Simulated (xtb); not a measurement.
H₄N (SMILES [NH4+]), charge +1, singlet, from a rough starting geometry.

Input for xtb:
```
$ xtb mol.xyz --gfn 2 --chrg 1 --opt vtight --json

# file mol.xyz
5

N      0.02459041    -0.05087935     0.01989449
H     -0.69171103    -0.33377668    -0.68174938
H      0.04207183     1.06780419    -0.04322399
H     -0.25157886    -0.30239176     0.95853918
H      0.92035036    -0.33702797    -0.25470062
```

Question: What does this run give for the total energy at the end of the optimisation, HOMO-LUMO gap?

Answer: 
The total energy at the end of the optimisation comes out as -4.4949 Eh and the HOMO-LUMO gap comes out as 14.58 eV.
